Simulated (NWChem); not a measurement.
GaH$_{2}$OCl$_{2}$F; SMILES of its parts O.[F][Ga]([Cl])[Cl]

```xyz
7

Ga    -0.1164    -0.0421     0.1619
F     -1.5844     0.0250     1.1371
Cl     1.0394     1.7699     0.0672
Cl     0.8150    -1.9436    -0.0847
O     -1.2992     0.3086    -1.4965
H     -1.0805     1.1718    -1.8795
H     -2.1843     0.3923    -1.1044
```
Atoms are numbered in this order, from 1.

All runs: NWChem. Medium grid unless said otherwise, to which SCAN and Minnesota functionals are sensitive. Coordinates come from a PBE0/def2-SVP optimisation. Total energies of different functionals are on different scales.

```
level               energy (Ha)  highest occupied level (eV)  orbital gap (eV)  dipole (D)
------------------  -----------  ---------------------------  ----------------  ----------
B3LYP/def2-SVP       -3021.1074                        -8.46              7.42        4.40
PBE/def2-SVP         -3020.1867                        -7.32              5.63        4.38
PBE0/def2-SVP        -3020.3086                        -8.84              8.11        4.46
CAM-B3LYP/def2-SVP   -3021.1319                       -10.12             10.40        4.46
OLYP/def2-SVP        -3021.5597                        -7.23              5.69        4.36
r2SCAN0/def2-SVP     -3020.8433                          [?]               [?]         [?]
B97-D/def2-SVP       -3021.9391                        -7.34              5.71        4.41
```

Problem. Fill in the missing entries.

Solution. 
- r2SCAN0/def2-SVP, highest occupied level (eV): -9.13
- r2SCAN0/def2-SVP, orbital gap (eV): 8.64
- r2SCAN0/def2-SVP, dipole (D): 4.51
